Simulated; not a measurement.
The gradient vanishes at this geometry of C2H6F2Si2.

```xyz
12

F     -2.0239    -1.6992     0.4389
F     -2.1749     1.0503    -2.0416
C      2.0443    -0.2396     0.4851
Si     0.4162    -0.2182    -0.4546
C     -1.2714    -0.5306     0.3859
Si    -1.4738     1.0880    -0.5815
H      2.3778    -1.2760     0.6429
H      1.9430     0.2495     1.4630
H      2.8209     0.2883    -0.0872
H      0.4986    -0.8921    -1.7879
H     -1.1519    -0.1169     1.4151
H     -2.0049     2.2964     0.1221
```
Charge 0, spin multiplicity 1.

A frequency calculation with PBE/def2-TZVP, restricted follows. What does it show?

Minimum. Harmonic wavenumbers (cm⁻¹): 115, 118, 122, 129, 172, 246 (the lowest ones). Another start of this set ends 213.4 kJ/mol lower at this level (C=[Si](C)[SiH](F)F; C1).
